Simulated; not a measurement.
Species: Ta0.75+. Configuration: [Xe] 4f14 6s(up 0.5, down 0.5) 5d(up 2.5, down 0.75) (fractional occupations, a model configuration).

Method: scalar-relativistic Kohn-Sham, LDA (Slater exchange, Perdew-Wang correlation), spin-polarised, spherical densities, point nucleus; computed with a radial shooting solver on a logarithmic mesh with Libxc functionals.

Energy parts (eV):
part                       energy
total                  -424365.06
kinetic                 466221.82
electron-nucleus      -1048021.44
Hartree                 165755.56
exchange-correlation     -8321.00

Orbitals (lengths in bohr, moments of r in powers of bohr; <r^-3> diverges for s and p1/2; r(90%) holds 90 % of the orbital's charge):
orbital  occ.  eigenvalue (eV)       <r^4>  r(90%)   <1/r>  <r^-3>
1s up       1        -67319.50   6.214e-07  0.0340   85.40       -
1s down     1        -67319.50   6.214e-07  0.0340   85.40       -
2s up       1        -11571.28  0.00009399   0.122   19.95       -
2s down     1        -11571.22  0.00009399   0.122   19.95       -
2p up       3        -10144.60  0.00007333   0.115   18.14   18730
2p down     3        -10144.55  0.00007333   0.115   18.14   18730
3s up       1        -2653.903    0.003474   0.301   7.382       -
3s down     1        -2653.882    0.003474   0.301   7.382       -
3p up       3        -2229.646    0.003722   0.307   6.832    4154
3p down     3        -2229.625    0.003722   0.307   6.832    4154
3d up       5        -1733.808    0.002879   0.288   6.462   537.2
3d down     5        -1733.770    0.002879   0.288   6.462   537.2
4s up       1        -544.1991     0.08228   0.659   3.136       -
4s down     1        -544.1492     0.08227   0.659   3.136       -
4p up       3        -404.9658      0.1098   0.710   2.852   961.8
4p down     3        -404.9152      0.1097   0.710   2.852   961.8
4d up       5        -226.7615      0.1638   0.786   2.533   105.9
4d down     5        -226.6969      0.1636   0.785   2.533   105.9
4f up       7         -29.7347      0.7017    1.07   2.001   17.27
4f down     7         -29.5796      0.6816    1.07   2.005   17.33
5s up       1         -78.2139       2.767    1.59   1.212       -
5s down     1         -77.6361       2.736    1.58   1.216       -
5p up       3         -44.7172       5.727    1.91   1.011   132.5
5p down     3         -43.9522       5.652    1.90   1.015   134.0
5d up     2.5          -8.9691       60.07    3.42  0.6125   5.732
5d down  0.75          -8.0422       68.48    3.52  0.6061   5.658
6s up     0.5         -10.3772       177.6    4.51  0.4083       -
6s down   0.5          -9.6850       197.6    4.64  0.3982       -

The highest occupied level is 5d down at -8.042 eV. The density falls to 0.001 e/bohr^3 at r = 4.47 bohr.

The run behind this took 0.42 s of wall time on one thread (processor not recorded).
